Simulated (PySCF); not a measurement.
Compound: C5H9AsFN.
Atom-mapped SMILES: `[CH3:1][C:2]([CH3:3])([AsH2:4])[C@@H:5]([F:6])[C:7]#[N:8]` (hydrogens: H9, H10, H11 on C1; H12, H13, H14 on C3; H15, H16 on As4; H17 on C5)

Level: CAM-B3LYP/def2-SVPD in PySCF, non-relativistic, on one gas-phase PBE0-D3(BJ)/def2-SVP geometry that isn't relaxed in the solvent. The solvent is an IEF-PCM continuum (Bondi radii, 1.10 Å for H, scaled by 1.2). The model holds no explicit solvent molecules, cavitation or dispersion. Spin–orbit coupling is left out although an atom past zinc is present.

Gas phase at CAM-B3LYP/def2-SVPD: HOMO -8.95 eV, LUMO 0.67 eV, dipole 3.66 D.

**Question.** What does the continuum do to the energy, the frontier levels and the dipole at CAM-B3LYP/def2-SVPD in tetrahydrofuran and water?

**Answer.** 
```tsv
solvent	ε	E(solvent) − E(gas) (kcal/mol)	polarisation term (kcal/mol)	distortion of the solute (kcal/mol)	HOMO (eV)	LUMO (eV)	dipole (D)
tetrahydrofuran	7.426	-5.51	-6.46	0.95	-8.73	0.74	4.61
water	78.36	-6.82	-8.33	1.51	-8.71	0.73	4.87
```

Polarisation term: ½ Σ q·V over the induced surface charges. Distortion: the rise of the solute's own energy as its density leaves the gas-phase optimum. From tetrahydrofuran to water the lowering changes by a factor 1.24, Onsager's factor (ε − 1)/(2ε + 1) by 1.21 and ε itself by 10.6.

**Question.** Which radius a makes the point-dipole formula ΔE = −[(ε − 1)/(2ε + 1)]·μ²/a³ give the value in water, with the gas-phase dipole?

**Answer.** μ = 1.439 au and |ΔE| = 0.01088 Eh give a = 2.40 Å; the farthest nucleus lies 3.22 Å from the centroid of the nuclei, so such a sphere wouldn't even hold the nuclei. The formula assumes a rigid point dipole at the centre of a sphere.

**Question.** How does the static polarisability (CAM-B3LYP/def2-SVPD, frozen core, with the continuum's full static response) change?

**Answer.** 
```tsv
medium	isotropic (au)	principal values (au)	⟨r²⟩ of the electrons (bohr²)
gas	94.4	84.7, 97.1, 101.3	1354.5
tetrahydrofuran	125.3	113.1, 128.5, 134.3	1355.7
water	135.1	122.8, 137.9, 144.8	1356.0
```

The isotropic value in water is 1.43 times the gas-phase one; no cavity-field correction is applied. ⟨r²⟩ is taken about the centre of nuclear charge.

Cost: about 70 s of CPU time on one thread; the machine was shared, so the figure is rough. This is the whole response run at CAM-B3LYP/def2-SVPD in water, SCF included.

The values belong to the conformer `[CH3:1][C:2]([CH3:3])([AsH2:4])[C@@H:5]([F:6])[C:7]#[N:8]`: C1–C2–C5–F6 59°, H–As4–C2–C1 -76°, H–As4–C2–C1 -169°.
